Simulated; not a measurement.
Program: an electronic-structure code.

input.yaml

```yaml
crystal:
  periodic: [false, false, false]
  atoms:
    - { symbol: Li, position_ang: [-1.368217, -1.945568, -1.136144] }
    - { symbol: C, position_ang: [-0.292707, -1.080066, 0.212035] }
    - { symbol: Si, position_ang: [0.396932, 0.443469, 0.413009] }
    - { symbol: O, position_ang: [0.297702, 1.718861, -0.641144] }
    - { symbol: H, position_ang: [-0.055202, -1.71394, 1.075775] }
    - { symbol: H, position_ang: [1.21266, 0.986816, 1.514092] }
    - { symbol: H, position_ang: [-0.191158, 1.590438, -1.437613] }
basis:
  gaussian: { orbitals: def2-SVP }
hamiltonian:
  xc: hf
md:
  timestep: 0.5
  n_steps: 25
  ensemble: npt_langevin
  temperature: 50.0
  initial_velocities: maxwell_boltzmann
  seed: 678329
  pressure: 1.0
scf:
  lower_state_search: "off"
```

Command:

```bash
$ dft run input.yaml --threads 1 --pin off --max-ram 2048MiB --backend cpu --events-out ev --progress --plain --runs-dir out
```

Question: What does the program answer?

Answer: The program refused the input.

```
Error: invalid value for `basis.gaussian`: such a run doesn't read md.pressure; remove what it names
```

Run time: the run behind this (7 atoms in its input) lasted 0.03 s of wall time on one thread of Arm Neoverse N1. The host was shared with other jobs. The program was a development build.
